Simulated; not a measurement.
Initial-state core-level shifts of neutral americium when its valence configuration changes from [Rn] 5f7 7s2. Method: Dirac Kohn-Sham, PBEsol, spin-unpolarised, spherical densities, finite nucleus; open shells are shared between the two j in proportion to 2j + 1; Fermi nuclear charge, rms radius 5.9048 fm; computed with a radial shooting solver on a logarithmic mesh with Libxc functionals. Shifts are changes of the shell-averaged eigenvalues in eV (positive: less bound); the change of the density at the nucleus, which sets a Mossbauer isomer shift, is in e/bohr^3, on a base of 7.871e+06.

| valence | 4p | 4d | 5s | 6s | density at nucleus |
|---|---|---|---|---|---|
| 5f8 7p1 | +2.486 | +2.488 | +2.488 | +1.481 | -407.1 |
| 5f7 7s1 7p1 | -1.481 | -1.481 | -1.484 | -1.565 | -152.6 |
| 5f7 6d0.5 7s1.5 | +0.214 | +0.214 | +0.219 | +0.271 | -88.3 |
| 5f6 7s2 7p1 | -7.230 | -7.230 | -7.185 | -5.735 | +215.5 |
| 5f6.5 6d0.5 7s2 | -2.293 | -2.293 | -2.275 | -1.567 | +73.4 |
| 5f6.5 7s2 7p0.5 | -3.458 | -3.458 | -3.444 | -2.807 | +100.4 |
| 5f7 6d1 7s1 | +0.365 | +0.366 | +0.376 | +0.475 | -172.4 |
| 5f5 7s2 7p2 | -15.442 | -15.438 | -15.268 | -11.758 | +478.3 |

Timing: 9 timed runs behind this took 0.28 to 0.66 s of wall time each (median 0.31 s), on one thread (processor not recorded).
